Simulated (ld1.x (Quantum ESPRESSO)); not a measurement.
# Pseudopotential generation for Fr: ultrasoft, PBE, fully relativistic.

Fr, ultrasoft, made with ld1.x (Quantum ESPRESSO) 7.5 (PBE, fully relativistic). Core [Rn], reference 7s1 7p0. Waves: 7s (bound): rcut 3.00, rcutus 4.05 bohr; 7s channel at 0.95 Ry: rcut 3.00, rcutus 4.05 bohr; 7p (bound, empty): rcut 2.95, rcutus 3.95 bohr; 7p channel at 0.35 Ry: rcut 2.95, rcutus 3.95 bohr; 6d channel at 0.05 Ry: rcut 2.40, rcutus 3.10 bohr; 6d channel at 0.35 Ry: rcut 2.40, rcutus 3.10 bohr. Local part: all-electron potential smoothed inside 2.50 bohr (lloc = -2). Core correction: a·sin(br)/r model core inside 1.55 bohr. Augmentation charge: built from norm-conserving waves at rcut, not smoothed further.

Open shells are filled in proportion to 2j + 1 (rel_dist='average').

Is a potential produced?

No. ld1.x (Quantum ESPRESSO) 7.5 stopped with "run_pseudo: Errors in PS-KS equation": the pseudo-atom solver did not find the valence states with the expected number of nodes, which is the usual sign of a ghost state. Before that it printed "Warning: n=1, l=0 expected 0 nodes, found 1".

Cost: the calculation behind this lasted 0.74 s of wall time on one thread (processor not recorded).
